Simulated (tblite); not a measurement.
Compound: 2-ethylsulfinylpropane, C₅H₁₂OS.
Numbering: `[CH3:1][CH2:2][S@@:3](=[O:4])[CH:5]([CH3:6])[CH3:7]` (hydrogens: H8, H9, H10 on C1; H11, H12 on C2; H13 on C5; H14, H15, H16 on C6; H17, H18, H19 on C7)

Computed with GFN2-xTB (tblite), gas phase: Langevin dynamics at 400 K from the optimised GFN2-xTB geometry, time step 0.5 fs, friction 0.01 fs⁻¹, 2000 steps.

Start geometry:
```
atom  x, y, z in Å
C1      2.367   -0.516   -0.415
C2      1.724   -0.055    0.873
S3      0.362    1.178    0.535
O4      0.803    1.911   -0.655
C5     -0.932   -0.045   -0.061
C6     -1.630   -0.612    1.160
C7     -1.872    0.719   -0.973
H8      1.777   -1.288   -0.905
H9      2.447    0.338   -1.089
H10     3.364   -0.911   -0.235
H11     2.438    0.493    1.488
H12     1.297   -0.864    1.459
H13    -0.416   -0.824   -0.624
H14    -0.939   -1.158    1.798
H15    -2.071    0.194    1.744
H16    -2.425   -1.292    0.860
H17    -2.562    0.043   -1.474
H18    -1.295    1.252   -1.726
H19    -2.447    1.447   -0.403
```

The statistics below take the 31 frames saved every 25 fs from 250 to 1000 fs; their kinetic temperature (all 3N coordinates) averages 404 K.

Q: Give the mean, spread and extremes of the bond lengths.

A: 
```csv
bond,start (Å),mean (Å),standard deviation (Å),shortest (Å),longest (Å)
C1–C2,1.512,1.524,0.041,1.448,1.600
C2–S3,1.868,1.880,0.046,1.815,2.051
S3=O4,1.465,1.470,0.032,1.406,1.531
S3–C5,1.878,1.899,0.031,1.803,1.949
C5–C6,1.516,1.528,0.030,1.464,1.584
C5–C7,1.517,1.528,0.027,1.461,1.587
C1–H8,1.088,1.088,0.039,1.023,1.158
C1–H9,1.090,1.090,0.028,1.042,1.176
C1–H10,1.087,1.095,0.044,1.001,1.183
C2–H11,1.090,1.097,0.027,1.048,1.166
C2–H12,1.087,1.103,0.053,0.984,1.246
C5–H13,1.091,1.097,0.027,1.047,1.163
C6–H14,1.088,1.091,0.031,1.034,1.144
C6–H15,1.088,1.097,0.037,1.024,1.173
C6–H16,1.089,1.094,0.030,1.047,1.175
C7–H17,1.088,1.101,0.034,1.033,1.193
C7–H18,1.088,1.096,0.036,1.023,1.179
C7–H19,1.088,1.095,0.026,1.031,1.137
```

Q: Give the same statistics for bond angles, one of each kind among heavy atoms.

A: 
| angle | start (°) | mean (°) | standard deviation (°) | smallest (°) | largest (°) |
| --- | --- | --- | --- | --- | --- |
| C1–C2–S3 | 110.9 | 111.1 | 5.0 | 98.7 | 119.5 |
| C2–S3–O4 | 105.0 | 104.2 | 4.2 | 93.4 | 113.4 |
| C2–S3–C5 | 97.4 | 98.2 | 4.2 | 88.9 | 107.0 |
| O4–S3–C5 | 106.0 | 106.7 | 4.1 | 96.6 | 113.7 |
| S3–C5–C6 | 107.8 | 105.8 | 3.5 | 99.1 | 113.5 |
| S3–C5–C7 | 106.9 | 108.5 | 4.2 | 100.5 | 115.5 |
| C6–C5–C7 | 112.8 | 112.9 | 4.2 | 102.8 | 120.4 |

Q: How far does each atom move about its mean position (frames aligned on the start, all atoms weighted alike), and what rms force does it feel?

A: 
```json
{"atom": "C1", "rms displacement (Å)": "0.19", "rms force (eV/Å)": "2.47"}
{"atom": "C2", "rms displacement (Å)": "0.17", "rms force (eV/Å)": "2.29"}
{"atom": "S3", "rms displacement (Å)": "0.23", "rms force (eV/Å)": "2.06"}
{"atom": "O4", "rms displacement (Å)": "0.35", "rms force (eV/Å)": "1.74"}
{"atom": "C5", "rms displacement (Å)": "0.15", "rms force (eV/Å)": "1.78"}
{"atom": "C6", "rms displacement (Å)": "0.20", "rms force (eV/Å)": "1.99"}
{"atom": "C7", "rms displacement (Å)": "0.20", "rms force (eV/Å)": "2.18"}
{"atom": "H8", "rms displacement (Å)": "0.75", "rms force (eV/Å)": "1.32"}
{"atom": "H9", "rms displacement (Å)": "0.73", "rms force (eV/Å)": "1.04"}
{"atom": "H10", "rms displacement (Å)": "0.96", "rms force (eV/Å)": "1.49"}
{"atom": "H11", "rms displacement (Å)": "0.33", "rms force (eV/Å)": "0.93"}
{"atom": "H12", "rms displacement (Å)": "0.34", "rms force (eV/Å)": "1.58"}
{"atom": "H13", "rms displacement (Å)": "0.31", "rms force (eV/Å)": "0.98"}
{"atom": "H14", "rms displacement (Å)": "0.38", "rms force (eV/Å)": "1.16"}
{"atom": "H15", "rms displacement (Å)": "0.31", "rms force (eV/Å)": "1.25"}
{"atom": "H16", "rms displacement (Å)": "0.33", "rms force (eV/Å)": "1.03"}
{"atom": "H17", "rms displacement (Å)": "0.47", "rms force (eV/Å)": "1.19"}
{"atom": "H18", "rms displacement (Å)": "0.46", "rms force (eV/Å)": "1.20"}
{"atom": "H19", "rms displacement (Å)": "0.43", "rms force (eV/Å)": "1.09"}
```

The displacements run from 0.15 to 0.96 Å, the largest at H10.

Q: How widely does the potential energy scatter, against a harmonic estimate?

A: Mean 0.87 eV above the start, standard deviation 0.212 eV, range 0.44 to 1.45 eV. For 51 classical harmonic modes at 400 K the canonical values are 51kT/2 = 0.88 eV and kT·√(51/2) = 0.174 eV.

The run is classical and short, so these are rough statistics of one trajectory.

The cost below is that of the whole dynamics run. The run took 38 s of wall time on one thread, Intel Xeon at 2.50 GHz (x86_64), shared host with 64 logical CPUs at a one-minute load of 56, and the process peaked at 0.18 GiB of memory.
